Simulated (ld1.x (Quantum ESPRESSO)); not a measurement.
**Building the PAW potential for molybdenum (LDA (PZ), scalar-relativistic).**

* Element: Mo
* Generator: ld1.x (Quantum ESPRESSO) 7.5
* Type: PAW
* Functional: LDA (PZ)
* Relativity: scalar-relativistic
* Frozen core: [Ar] 3d10
* Valence charge: 14
* Reference configuration: 4s2 4p6 4d5 5s0.5 5p0.5
* Partial waves: 4s (bound): rcut 1.70, rcutus 2.05 bohr; 5s (bound): rcut 1.70, rcutus 2.05 bohr; 4p (bound): rcut 1.65, rcutus 1.85 bohr; 5p (bound): rcut 1.65, rcutus 1.85 bohr; 4d (bound): rcut 1.70, rcutus 1.80 bohr; 4d channel at 0.05 Ry: rcut 1.70, rcutus 1.80 bohr
* Local potential: all-electron potential smoothed inside 1.45 bohr (lloc = -1)
* Core correction: a·sin(br)/r model core, default radius (ld1.x builds one for every PAW set, though the input has nlcc=.false.)
* Augmentation charge: BESSEL, radius 1.65 bohr

What the tests gave:

* Largest excitation error: +15 meV (all-electron minus pseudo) for 4s2 4p6 4d4 5s2 5p0, out of 7 test configurations
* Lowest eigenvalue of the overlap operator: -0.03 (p channel); it is negative, so in a basis up to 400 Ry S is not positive definite and the file is unfit for use

The ghost test of this file was not conclusive. Its overlap operator is not positive definite in a basis up to 400 Ry (lowest eigenvalue p -0.03), so the file is unfit for use: the generalised eigenproblem breaks down once the basis is large enough, and its test numbers describe a broken file.

Generation and tests took about 4.5 s on one core of a shared server CPU.
